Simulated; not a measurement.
Basis sets compared for cis-NiMe2(NCMe)2 (C6H12N2Ni). Charge 0, multiplicity 1. Geometry r2SCAN-D4/def2-SVP. The program on 4 threads of AMD EPYC 7R13 on a shared host; times are rough, and most runs start from earlier orbitals.

```xyz
21

Ni   -0.806    0.170    0.323
C    -2.606    0.328   -0.349
H    -2.844    1.402   -0.471
H    -3.364   -0.104    0.325
H    -2.700   -0.157   -1.338
C    -1.574    0.545    2.052
H    -2.467    1.189    2.024
H    -0.822    1.015    2.712
H    -1.870   -0.420    2.507
N     0.858   -0.040    1.096
C     1.877   -0.207    1.638
C     3.124   -0.424    2.342
H     3.924   -0.707    1.640
H     3.010   -1.230    3.084
H     3.433    0.492    2.870
N    -0.165   -0.105   -1.386
C     0.197   -0.226   -2.488
C     0.617   -0.355   -3.868
H     1.704   -0.517   -3.932
H     0.367    0.559   -4.432
H     0.108   -1.207   -4.347
```

The restricted singlet is unstable towards broken spin symmetry in Hartree–Fock (as tested in another run); at PBE-D4/def2-SVP, PBE-D4/def2-TZVP, PBE0-D4/def2-SVP, PBE0-D4/def2-TZVP this wasn't settled.

Binding counts from free atoms (Ni triplet, C triplet, H doublet, N quartet) in the same basis, without a counterpoise term.

```json
{"level": "PBE-D4/def2-SVP", "functions": "203", "energy (Eh)": "-1852.5607", "HOMO (eV)": "-3.45", "LUMO (eV)": "-0.78", "binding per atom (eV)": "4.34", "wall time": "2.5 s"}
{"level": "PBE0-D4/def2-SVP", "functions": "203", "energy (Eh)": "-1852.5492", "HOMO (eV)": "-4.86", "LUMO (eV)": "0.06", "binding per atom (eV)": "4.17", "wall time": "4.2 s"}
```

Problem. Estimate the rows for PBE-D4/def2-TZVP (with forces), PBE0-D4/def2-TZVP (with forces).

Solution. 
```
                          level  functions  energy (Eh)  HOMO (eV)  LUMO (eV)  binding per atom (eV)  wall time
 PBE-D4/def2-TZVP (with forces)        365   -1853.1656      -3.69      -0.94                   4.27      5.5 s
PBE0-D4/def2-TZVP (with forces)        365   -1853.1415      -5.08      -0.07                   4.11       15 s
```
